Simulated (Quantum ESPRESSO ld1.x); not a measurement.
Question: All-electron atom: Pa22+ in [Xe] 4f14 5d1. Calculated with ld1.x of Quantum ESPRESSO 7.5: scalar-relativistic Kohn-Sham, LDA (Slater exchange, VWN5 correlation), spin-polarised, spherical densities, point nucleus; open shells are filled with parallel spins first. Some entries of the table are withheld. Estimate them.

orbital  occ.  eigenvalue (hartree)  <1/r> (bohr^-1)  r(max) (bohr)
1s up       1              -4170.54            120.6         0.0083
1s down     1              -4170.54            120.6         0.0083
2s up       1              -791.935            28.39          0.049
2s down     1              -791.925            28.39          0.049
2p up       3              -663.376            23.81          0.042
2p down     3              -663.367            23.81          0.042
3s up       1              -212.934            10.48          0.139
3s down     1              -212.928            10.48          0.139
3p up       3              -177.154            9.186          0.141
3p down     3              -177.149            9.186          0.141
3d up       5              -145.708            8.538          0.116
3d down     5              -145.700            8.538          0.116
4s up       1              -67.2241            4.584          0.309
4s down     1              -67.2142            4.584          0.309
4p up       3              -55.4768            4.045          0.329
4p down     3              -55.4667            4.045          0.329
4d up       5              -43.5315            3.664          0.332
4d down     5              -43.5196            3.665          0.332
4f up       7                   (1)              (2)          0.287
4f down     7                   (3)              (4)          0.287
5s up       1              -27.7590            2.164          0.629
5s down     1              -27.7098            2.167          0.629
5p up       3              -23.7887              (5)          0.693
5p down     3              -23.7332              (6)          0.693
5d up       1              -19.4324            1.707          0.757
5d down     0              -19.3736            1.708          0.757

Answer: 
(1) 4f up eigenvalue (hartree): -30.8192
(2) 4f up <1/r> (bohr^-1): 3.335
(3) 4f down eigenvalue (hartree): -30.8065
(4) 4f down <1/r> (bohr^-1): 3.336
(5) 5p up <1/r> (bohr^-1): 1.925
(6) 5p down <1/r> (bohr^-1): 1.927

The run behind this needed 0.81 s of wall time on one thread (processor not recorded).
